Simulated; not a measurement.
Values are calculated unless marked as measured or tabulated.
All-electron atom: the astatine ion At+ in [Hg] 6p4.

Level of theory: scalar-relativistic Kohn-Sham, PBEsol, spin-polarised, spherical densities, finite nucleus; open shells are filled with parallel spins first (spin-orbit coupling, left out, can overturn this in heavy ions); Fermi nuclear charge, rms radius 5.5391 fm (a radial shooting solver on a logarithmic mesh with Libxc functionals).

Energy parts (eV):
total: -621879.52
kinetic: 709880.93
electron-nucleus: -1557205.24
Hartree: 236462.02
exchange-correlation: -11017.23

Orbitals (lengths in bohr, moments of r in powers of bohr; <r^-3> diverges for s and p1/2; r(max) is where P^2 peaks):
\begin{tabular}{lrrrrrr}
orbital & occ. & eigenvalue (eV) & <r> & r(max) & <r^-3> & <1/r> \\ \hline
1s up & 1 & -95834.01 & 0.01529 & 0.009306 & - & 107.2 \\
1s down & 1 & -95833.97 & 0.01529 & 0.009306 & - & 107.2 \\
2s up & 1 & -17383.32 & 0.06433 & 0.05435 & - & 25.20 \\
2s down & 1 & -17383.30 & 0.06433 & 0.05435 & - & 25.20 \\
2p up & 3 & -14794.57 & 0.05883 & 0.04556 & 34160 & 21.86 \\
2p down & 3 & -14794.54 & 0.05883 & 0.04556 & 34160 & 21.86 \\
3s up & 1 & -4248.100 & 0.1660 & 0.1533 & - & 9.334 \\
3s down & 1 & -4248.075 & 0.1660 & 0.1533 & - & 9.334 \\
3p up & 3 & -3513.266 & 0.1685 & 0.1542 & 8033 & 8.371 \\
3p down & 3 & -3513.239 & 0.1685 & 0.1542 & 8033 & 8.371 \\
3d up & 5 & -2795.896 & 0.1528 & 0.1257 & 952.3 & 7.833 \\
3d down & 5 & -2795.871 & 0.1528 & 0.1257 & 952.3 & 7.833 \\
4s up & 1 & -1006.953 & 0.3634 & 0.3435 & - & 4.039 \\
4s down & 1 & -1006.913 & 0.3634 & 0.3435 & - & 4.039 \\
4p up & 3 & -766.1620 & 0.3885 & 0.3637 & 2018 & 3.612 \\
4p down & 3 & -766.1194 & 0.3885 & 0.3637 & 2018 & 3.612 \\
4d up & 5 & -497.5199 & 0.4065 & 0.3685 & 213.7 & 3.255 \\
4d down & 5 & -497.4723 & 0.4065 & 0.3685 & 213.7 & 3.255 \\
4f up & 7 & -203.5509 & 0.4178 & 0.3274 & 45.00 & 2.883 \\
4f down & 7 & -203.4980 & 0.4177 & 0.3274 & 45.01 & 2.883 \\
5s up & 1 & -195.3446 & 0.7886 & 0.7359 & - & 1.743 \\
5s down & 1 & -195.2342 & 0.7886 & 0.7359 & - & 1.743 \\
5p up & 3 & -125.7914 & 0.8950 & 0.8194 & 410.4 & 1.499 \\
5p down & 3 & -125.6799 & 0.8946 & 0.8195 & 410.5 & 1.500 \\
5d up & 5 & -48.6374 & 1.124 & 0.9652 & 30.90 & 1.169 \\
5d down & 5 & -48.3855 & 1.118 & 0.9647 & 31.14 & 1.174 \\
6s up & 1 & -28.4116 & 1.926 & 1.710 & - & 0.6692 \\
6s down & 1 & -27.2387 & 1.913 & 1.696 & - & 0.6759 \\
6p up & 3 & -15.0819 & 2.460 & 2.125 & 45.65 & 0.5143 \\
6p down & 1 & -13.7246 & 2.479 & 2.113 & 45.83 & 0.5130 \\
\end{tabular}

The highest occupied level is 6p down at -13.725 eV. The electron density at the nucleus is 3.802e+06 e/bohr^3 (large components only). The spin density at the nucleus is -14.33 e/bohr^3 (1s -0.95, 2s 0.29, 3s 0.28, 4s 0.09, 5s 0.68, 6s -14.71).

The calculation behind this took 0.38 s of wall time on one thread (processor not recorded).
